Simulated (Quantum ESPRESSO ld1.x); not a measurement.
ld1.x (Quantum ESPRESSO 7.5) input

```
 &input
    atom='Fm',
    iswitch=1,
    rel=2,
    dft='PBESOL',
    config='[Hg] 5f1',
    rel_dist='average',
    verbosity='high',
    lsmall=.true.,
    prefix='ld1',
    max_out_wfc=37,
    file_charge='ld1.rho',
 /
```

It prints (banner and zero overlaps left out):

```
     Program LD1 v.7.5 starts

     --------------------------- All-electron run ----------------------------

     dirac relativistic calculation

     atomic number is100.00
     dft =PBESOL   lsd =0 sic =0 latt =0  beta=0.20 tr2=1.0E-14
     Exchange-correlation= PBESOL
                           (   1   4  10   8   0   0   0)
     mesh =2153 r(mesh) = 100.56757 a.u. xmin = -8.00 dx = 0.00800
     1 Ry =  13.60569312 eV, c = 137.03599908

     n l j   nl                  e(Ry)          e(Ha)          e(eV)
     Spin orbit split results
     1 0 0.5 1S 1( 2.00)  -10506.251235028   -5253.125617514-142944.8301769
     2 0 0.5 2S 1( 2.00)   -2052.130427071   -1026.065213535 -27920.6568391
     2 1 0.5 2P 1( 2.00)   -1983.795749355    -991.897874677 -26990.9161844
     2 1 1.5 2P 1( 4.00)   -1553.619583470    -776.809791735 -21138.0712826
     3 0 0.5 3S 1( 2.00)    -554.422338447    -277.211169224  -7543.3001974
     3 1 0.5 3P 1( 2.00)    -523.607821887    -261.803910943  -7124.0473414
     3 1 1.5 3P 1( 4.00)    -422.284408283    -211.142204142  -5745.4720697
     4 0 0.5 4S 1( 2.00)    -170.169843677     -85.084921839  -2315.2786719
     4 1 0.5 4P 1( 2.00)    -156.011239556     -78.005619778  -2122.6410491
     4 1 1.5 4P 1( 4.00)    -128.373126824     -64.186563412  -1746.6053688
     3 2 1.5 3D 1( 4.00)    -375.622518396    -187.811259198  -5110.6047154
     3 2 2.5 3D 1( 6.00)    -356.195364638    -178.097682319  -4846.2848231
     5 0 0.5 5S 1( 2.00)     -61.686484267     -30.843242134   -839.2873748
     5 1 0.5 5P 1( 2.00)     -55.768980229     -27.884490114   -758.7756308
     5 1 1.5 5P 1( 4.00)     -48.170988274     -24.085494137   -655.3996839
     4 2 1.5 4D 1( 4.00)    -106.535658837     -53.267829419  -1449.4914808
     4 2 2.5 4D 1( 6.00)    -101.626736673     -50.813368336  -1382.7021923
     6 0 0.5 6S 1( 2.00)     -29.481148460     -14.740574230   -401.1114589
     5 2 1.5 5D 1( 4.00)     -39.408762199     -19.704381099   -536.1835248
     5 2 2.5 5D 1( 6.00)     -38.182003468     -19.091001734   -519.4926220
     4 3 2.5 4F 1( 6.00)     -72.910336561     -36.455168281   -991.9956647
     4 3 3.5 4F 1( 8.00)     -71.537971466     -35.768985733   -973.3236864
     5 3 2.5 5F 1( 0.43)     -27.776132285     -13.888066143   -377.9135320
     5 3 3.5 5F 1( 0.57)     -27.501983425     -13.750991713   -374.1835468
     Averaged results
     1 0     1S 1( 2.00)  -10506.251235028   -5253.125617514-142944.8301769
     2 0     2S 1( 2.00)   -2052.130427071   -1026.065213535 -27920.6568391
     2 1     2P 1( 6.00)   -1697.011638765    -848.505819382 -23089.0195832
     3 0     3S 1( 2.00)    -554.422338447    -277.211169224  -7543.3001974
     3 1     3P 1( 6.00)    -456.058879484    -228.029439742  -6204.9971603
     4 0     4S 1( 2.00)    -170.169843677     -85.084921839  -2315.2786719
     4 1     4P 1( 6.00)    -137.585831068     -68.792915534  -1871.9505956
     3 2     3D 1(10.00)    -363.966226141    -181.983113071  -4952.0127800
     5 0     5S 1( 2.00)     -61.686484267     -30.843242134   -839.2873748
     5 1     5P 1( 6.00)     -50.703652259     -25.351826129   -689.8583328
     4 2     4D 1(10.00)    -103.590305539     -51.795152769  -1409.4179077
     6 0     6S 1( 2.00)     -29.481148460     -14.740574230   -401.1114589
     5 2     5D 1(10.00)     -38.672706960     -19.336353480   -526.1689831
     4 3     4F 1(14.00)     -72.126127935     -36.063063968   -981.3259628
     5 3     5F 1( 1.00)     -27.619475794     -13.809737897   -375.7821119

     final scf error:  2.3E-15 reached in  33 iterations

     Etot =  -69602.075580 Ry,  -34801.037790 Ha, -946984.481061 eV

     Ekin =   90343.042027 Ry,   45171.521013 Ha, 1229179.705612 eV
     Encl = -181919.050664 Ry,  -90959.525332 Ha,-2475134.776567 eV
     Eh   =   23046.137928 Ry,   11523.068964 Ha,  313558.680322 eV
     Exc  =   -1072.204870 Ry,    -536.102435 Ha,  -14588.090427 eV
```

Run on one thread of a shared host, so times are rough (Intel(R) Xeon(R) Processor @ 2.60GHz): 0.76 s of CPU time, 0.87 s wall, 33 iterations on 2153 mesh points.
